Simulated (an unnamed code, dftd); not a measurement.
System: C$_{4}$H$_{6}$, charge 0, singlet. C4H6 (but-1-yne, SMILES CCC#C).
B3LYP-D3(BJ)/def2-TZVP minimum from the unnamed code:
```
C
H 1 1.0939
H 1 1.0939 2 106.25
C 1 1.4575 2 108.96 3 117.25
C 4 1.2002 2 150.95 1 -177.78
H 5 1.0619 2 161.30 1 -179.05
C 1 1.5343 2 109.77 3 -118.64
H 7 1.0902 1 110.74 2 -61.87
H 7 1.0902 8 108.02 1 121.43
H 7 1.0909 8 108.47 9 117.38
```
Charge 0, spin multiplicity 1.

Wanted: enthalpy of formation at 298 K (by atomisation, with harmonic B3LYP-D3(BJ) thermal terms and the atoms' measured values of the G2/97 table; no spin-orbit terms), in kcal/mol. Open shells are spin-unrestricted; no spin-orbit coupling. Correlated methods leave the cores frozen. Rows without X2C or -DK are non-relativistic. CBS(X,Y): correlation extrapolated as X^-3, Hartree-Fock from the larger set. A bracket is a step between two methods taken in the basis named. Functionals run without relativity, which enters their misses. Double hybrids freeze cores in their MP2 part. '+ core + X2C': CCSD(T) terms for core correlation (cc-pwCVTZ) and scalar relativity (cc-pVTZ-DK). For partners of very few electrons the exact lower level stands in for a higher one.

Measured: 39.5 kcal/mol, 165.4 kJ/mol (Active Thermochemical Tables 1.112 (ions: stationary electron), as tabulated in the package chemicals); atomic spin-orbit terms, which the calculations lack, would raise the computed values.

| level | program | enthalpy of formation at 298 K (kcal/mol) | error against that value |
|---|---|---|---|
| HF/cc-pVTZ | unnamed code | 292.0 | 252.5 |
| PBE/def2-TZVPD | unnamed code | 21.5 | -18.0 |
| B3LYP/def2-TZVPD | unnamed code | 46.4 | 6.9 |
| r2SCANh-D4/def2-TZVPD | unnamed code + dftd4 | 46.1 | 6.6 |
| CAM-B3LYP-D3(BJ)/def2-TZVPD | unnamed code + dftd3 | 38.7 | -0.8 |
| B2PLYP-D4/def2-TZVPD | unnamed code + dftd4 | 48.5 | 9.0 |
| MP2/cc-pVQZ | unnamed code | 34.9 | -4.6 |
| CCSDT(Q)/cc-pVDZ | unnamed code | 113.0 | 73.5 |
| CCSD(T)/CBS(cc-pVTZ,cc-pVQZ) + [CCSDT(Q) - CCSD(T)]/cc-pVDZ + core + X2C | unnamed code | 38.7 | -0.8 |
